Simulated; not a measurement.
Someone proposes this structure and relaxes it. [Ti(OH)4]+, multiplicity 2.

```xyz
9

Ti    -0.0246    -0.0790    -0.0586
O      1.3241    -0.3867    -1.0709
H      2.2978    -0.1569    -1.2250
O      0.5304     0.0714     1.6167
H      0.5792     0.8276     2.1889
O     -0.7255     1.3833    -0.4487
H     -1.2625     1.5172    -1.2706
O     -1.1644    -1.3236    -0.2013
H     -1.5546    -1.8535     0.4696
```
Charge +1, spin multiplicity 2.

Calculation: PBE0/def2-TZVP, unrestricted as run.

After 19 energy evaluations the energy has fallen by 34.5 kcal/mol and the intended bonds are there, in a shape that is four-coordinate with largest angles of 119° and 116°. The end point (C2): minimum.

Final distances Ti1–O2 1.886 Å, Ti1–O4 1.726 Å, Ti1–O6 1.885 Å, Ti1–O8 1.726 Å; angles at Ti1 74, 111, 111, 116, 116, 119°.

No other multiplicity that converged ends lower. At the end point <S²> = 0.78. Bonds are judged by distance (1.2 times the sum of covalent radii, 1.32 for bridging hydrogen, 1.5 where pieces are held stiffly; atoms across a flat four-ring of two O, N, S or halogen bridges, and doubly bridged s-block atoms, are not joined).
